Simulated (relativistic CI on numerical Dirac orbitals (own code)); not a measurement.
**Inner-shell lines of Cm⁷⁵⁺**

These numbers are calculated, not measured: Dirac-Coulomb-Breit CI, KLI orbitals optimised for each configuration, QED by a radiative potential, unscaled Slater integrals (own radial code, finite nucleus).

Configuration list (outside the closed core 1s2 2s2 3s2 3p6): 2p6.3d3, 2p5.3d4, 2p5.3d3.4s. Levels of other configurations are missing.

The table holds the strongest lines. The upper levels have an inner-shell vacancy. Auger decay, open to those above the ionisation limit, is not computed, and radiative decays to configurations outside the model are missing too. Absolute energies can be off by a few tenths of a per cent, so close lines can change order. LS names give the leading component, which can be well under half, for lower levels too. Brackets number the levels in order of energy.

```
 E (eV)                   Upper                 Lower   A (s⁻¹)  gA (s⁻¹)
15502.0   2p5.3d4 4F°_9/2 [131]   2p6.3d3 2G_9/2 [17]  4.49e+15  4.49e+16
15506.4    2p5.3d4 2F°_5/2 [34]    2p6.3d3 2D_3/2 [1]  6.78e+15  4.07e+16
15510.6  2p5.3d4 2H°_11/2 [111]  2p6.3d3 2H_11/2 [11]  6.00e+15  7.20e+16
15513.3    2p5.3d4 2G°_7/2 [73]    2p6.3d3 2G_7/2 [5]  6.20e+15  4.96e+16
15513.5    2p5.3d4 2G°_7/2 [71]    2p6.3d3 2H_9/2 [4]  4.20e+15  3.36e+16
15514.5   2p5.3d4 2G°_9/2 [108]    2p6.3d3 4F_9/2 [9]  5.86e+15  5.86e+16
15514.8    2p5.3d4 2D°_5/2 [82]    2p6.3d3 2D_5/2 [7]  7.68e+15  4.61e+16
15515.3    2p5.3d4 2F°_5/2 [76]    2p6.3d3 2G_7/2 [5]  5.79e+15  3.47e+16
15517.4    2p5.3d4 2H°_9/2 [75]    2p6.3d3 2H_9/2 [4]  6.81e+15  6.81e+16
15527.7   2p5.3d4 2D°_5/2 [124]   2p6.3d3 2F_7/2 [14]  5.47e+15  3.28e+16
15530.0   2p5.3d4 2G°_9/2 [121]  2p6.3d3 2H_11/2 [11]  7.07e+15  7.07e+16
15535.2   2p5.3d4 2F°_7/2 [133]   2p6.3d3 2G_9/2 [17]  7.51e+15  6.01e+16
19961.5   2p5.3d4 2H°_9/2 [279]    2p6.3d3 2H_9/2 [4]  2.97e+15  2.97e+16
19979.1  2p5.3d4 2H°_11/2 [299]  2p6.3d3 2H_11/2 [11]  5.20e+15  6.24e+16
19986.5   2p5.3d4 4F°_9/2 [320]   2p6.3d3 2G_9/2 [17]  4.03e+15  4.03e+16
19987.0   2p5.3d4 2G°_7/2 [297]    2p6.3d3 4F_9/2 [9]  4.21e+15  3.37e+16
19988.3   2p5.3d4 2F°_7/2 [283]    2p6.3d3 2H_9/2 [4]  5.36e+15  4.28e+16
19990.1  2p5.3d4 2H°_11/2 [321]   2p6.3d3 2G_9/2 [17]  4.72e+15  5.67e+16
19993.5   2p5.3d4 2F°_7/2 [331]   2p6.3d3 2D_5/2 [19]  4.39e+15  3.51e+16
20004.5   2p5.3d4 2G°_9/2 [305]  2p6.3d3 2H_11/2 [11]  3.04e+15  3.04e+16
```

Time and hardware: the calculation behind this took 0.58 s of wall time on one thread (processor not recorded).
